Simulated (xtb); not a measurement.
C₃H₁₂AsIn, triplet, at the geometry of the source list (GFN-xTB shapes and energies of metal compounds can be far from the true ones) (a higher spin typed on purpose: for a closed-shell molecule this is an excited state); GFN1-xTB run with xtb.

The xtb input:
```
$ xtb mol.xyz --gfn 1 --uhf 2 --ohess --json

# file mol.xyz
17

In     0.06800000     0.43760000     0.80770000
C      2.29200000     0.47700000     0.60500000
H      2.70570000    -0.51210000     0.79990000
H      2.74940000     1.18710000     1.29310000
H      2.54790000     0.77200000    -0.41210000
C     -0.95010000    -1.25880000     1.85050000
H     -1.33480000    -1.93960000     1.09290000
H     -1.78440000    -0.91460000     2.46100000
H     -0.25290000    -1.80350000     2.48470000
C     -1.15000000     2.10770000    -0.04720000
H     -1.97940000     2.37910000     0.60560000
H     -1.55730000     1.77670000    -1.00210000
H     -0.53670000     2.99090000    -0.21900000
As    -0.14720000    -1.12860000    -1.99380000
H      0.74230000    -2.21150000    -2.52250000
H     -0.07770000    -0.45570000    -3.32970000
H     -1.33480000    -1.90360000    -2.47380000
```

It wrote (shortened):

```
   ID    Z sym.   atoms
    1   49 In     1
    2    6 C      2, 6, 10
    3    1 H      3-5, 7-9, 11-13, 15-17
    4   33 As     14

           -------------------------------------------------
          |                Calculation Setup                |
           -------------------------------------------------

molecular fragmentation (1/2 indicates fragments):
11111111111112222
# atoms in fragment 1/2:    13     4
 fragment masses (1/2) :      159.92       77.95
CMA distance (Bohr)    :   6.140
constraining FC (au)   :  0.0500

           -------------------------------------------------
          |                 G F N 1 - x T B                 |
           -------------------------------------------------

          ...................................................
          :                      SETUP                      :
          :.................................................:
          :  # basis functions                  56          :
          :  # atomic orbitals                  54          :
          :  # shells                           36          :
          :  # electrons                        32          :
          :  # halogen bonds                     0          :
          :  max. iterations                   250          :
          :  Hamiltonian                  GFN1-xTB          :
          :  restarted?                      false          :
          :  GBSA solvation                  false          :
          :  PC potential                    false          :
          :  electronic temp.          300.0000000     K    :
          :  accuracy                    1.0000000          :
          :  -> integral cutoff          0.2500000E+02      :
          :  -> integral neglect         0.1000000E-07      :
          :  -> SCF convergence          0.1000000E-05 Eh   :
          :  -> wf. convergence          0.2000000E-04 e    :
          :  Broyden damping             0.4000000          :
          :  net charge                          0          :
          :  unpaired electrons                  2          :
          ...................................................

 iter      E             dE          RMSdq      gap      omega  full diag
   1    -16.5119137 -0.165119E+02  0.643E+00    1.37       0.0  T
   2    -16.2042643  0.307649E+00  0.458E+00    0.02       1.0  T
   3    -15.1571155  0.104715E+01  0.553E+00    2.22       1.0  T
   4    -16.6215004 -0.146438E+01  0.112E+00    1.57       1.0  T
[...]
 * total energy  :   -16.5588700 Eh     change       -0.4364705E-05 Eh
 * total energy  :   -16.5588758 Eh     change       -0.5760515E-05 Eh
 * total energy  :   -16.5588835 Eh     change       -0.7677916E-05 Eh
 * total energy  :   -16.5589095 Eh     change       -0.2607757E-04 Eh
 * total energy  :   -16.5588832 Eh     change        0.2629304E-04 Eh
 * total energy  :   -16.5589342 Eh     change       -0.5091185E-04 Eh
 * total energy  :   -16.5589436 Eh     change       -0.9409994E-05 Eh
 * total energy  :   -16.5589390 Eh     change        0.4519612E-05 Eh
 * total energy  :   -16.5589499 Eh     change       -0.1086453E-04 Eh
 * total energy  :   -16.5589471 Eh     change        0.2790076E-05 Eh
 * total energy  :   -16.5589587 Eh     change       -0.1154609E-04 Eh
 * total energy  :   -16.5589622 Eh     change       -0.3567586E-05 Eh
   *** GEOMETRY OPTIMIZATION CONVERGED AFTER 73 ITERATIONS ***
         :: total energy             -16.558962232357 Eh    ::
[...]
       9    111.86    -0.96490 ( 96.16%)    -0.81792 (  3.84%)    -0.95926
      10    124.72    -0.90217 ( 97.48%)    -0.78570 (  2.52%)    -0.89924
      11    207.78    -0.61510 ( 99.67%)    -0.63452 (  0.33%)    -0.61516
      12    261.11    -0.49324 ( 99.87%)    -0.56685 (  0.13%)    -0.49334
      13    265.88    -0.48386 ( 99.88%)    -0.56150 (  0.12%)    -0.48395
      14    268.23    -0.47931 ( 99.88%)    -0.55889 (  0.12%)    -0.47941
   ------------------------------------------------------------------------

   temp. (K)  partition function   enthalpy   heat capacity  entropy
                                   cal/mol     cal/K/mol   cal/K/mol   J/K/mol
 298.15  VIB  0.362E+08             7670.757     34.970     52.923
         ROT  0.893E+06              888.752      2.981     30.210
         INT  0.323E+14             8559.509     37.950     83.134
         TR   0.355E+28             1481.254      4.968     42.282
         TOT                       10040.7629    42.9186   125.4153   524.7377

       T/K    H(0)-H(T)+PV         H(T)/Eh          T*S/Eh         G(T)/Eh
   ------------------------------------------------------------------------
    298.15    0.160010E-01    0.136743E+00    0.595889E-01    0.771542E-01
   ------------------------------------------------------------------------

         :::::::::::::::::::::::::::::::::::::::::::::::::::::
         ::                  THERMODYNAMIC                  ::
         :::::::::::::::::::::::::::::::::::::::::::::::::::::
         :: total free energy         -16.481808061495 Eh   ::
         ::.................................................::
         :: total energy              -16.558962232357 Eh   ::
         :: zero point energy           0.120742063383 Eh   ::
         :: G(RRHO) w/o ZPVE           -0.043587892522 Eh   ::
         :: G(RRHO) contrib.            0.077154170862 Eh   ::
         :::::::::::::::::::::::::::::::::::::::::::::::::::::

optimized geometry written to: xtbopt.xyz

           -------------------------------------------------
          | TOTAL ENERGY              -16.558962232357 Eh   |
          | TOTAL ENTHALPY            -16.422219194807 Eh   |
          | TOTAL FREE ENERGY         -16.481808061495 Eh   |
          | GRADIENT NORM               0.000454006482 Eh/α |
          | HOMO-LUMO GAP               3.483480601055 eV   |
           -------------------------------------------------

normal termination of xtb
```
